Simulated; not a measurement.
All-electron atom: Rf XXVII in [Xe] 4f14 5d9 6s1 (not the ground configuration). All-electron calculation, scalar-relativistic Kohn-Sham, PBE, spin-polarised, spherical densities, finite nucleus; open shells are filled with parallel spins first (spin-orbit coupling, left out, can overturn this in heavy ions); Fermi nuclear charge, rms radius 5.95 fm (estimated from 0.836 A^(1/3) + 0.57 fm). Program: a radial shooting solver on a logarithmic mesh with Libxc functionals.

Radial electron density D(r) = 4 pi r^2 rho(r):

r (bohr),D(r) (e/bohr),spin D(r)
0.00165,73.06,0.0340
0.002183,94.03,0.0416
0.002865,115.9,0.0477
0.003761,136.5,0.0500
0.004976,152.2,0.0456
0.006531,157.7,0.0329
0.008573,152.1,0.0145
0.01134,140.0,0.000546
0.01489,135.6,0.0108
0.01954,152.3,0.0583
0.02586,188.6,0.131
0.03394,212.4,0.184
0.04455,197.5,0.232
0.05895,169.8,0.396
0.07737,185.0,0.587
0.1016,208.6,0.355
0.1344,167.3,-0.00682
0.1764,134.3,0.671
0.2315,156.4,1.06
0.3039,125.8,0.230
0.4021,65.35,1.03
0.5278,50.53,2.13
0.6927,32.57,2.59
0.9166,9.705,2.47
1.203,1.435,0.840
1.579,0.08383,0.0716
2.089,0.0009493,0.000915

D(r) has 4 maxima, at r = 0.00648, 0.0350, 0.0999, 0.241 bohr, and minima at 0.0141, 0.0623, 0.174 bohr, inside which lie 1.80, 10.69, 30.15 electrons.

Run time: the calculation behind this took 0.4 s of wall time on one thread (processor not recorded).
